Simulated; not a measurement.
Values are calculated unless marked as measured or tabulated.
Ac5+, configuration [Hg] 6p4. Code: a radial shooting solver on a logarithmic mesh with Libxc functionals. Model: scalar-relativistic Kohn-Sham, r2SCAN, spin-polarised, spherical densities, finite nucleus; open shells are filled with parallel spins first (spin-orbit coupling, left out, can overturn this in heavy ions); meta-GGA in the generalised Kohn-Sham scheme; Fermi nuclear charge, rms radius 5.6697 fm.

Unscreened Slater integrals over Kohn-Sham orbitals (cm^-1). They are taken over the spin-up orbitals.

F0(6p,6p): 108320
F2(6p,6p): 60029
F0(6p,6s): 115910
G1(6p,6s): 74660
F0(6p,5d): 130290
F2(6p,5d): 45827
G1(6p,5d): 14671
G3(6p,5d): 13906
F0(6s,6s): 126430
F0(6s,5d): 147940
G2(6s,5d): 26864
F0(5d,5d): 206250
F2(5d,5d): 109400
F4(5d,5d): 74309

Derived for the open shells (J is the average intra-shell exchange parameter used in DFT+U). 6p: J = F2/5 = 12010 cm^-1.

Run time: the run behind this took 0.28 s of wall time on one thread (processor not recorded).
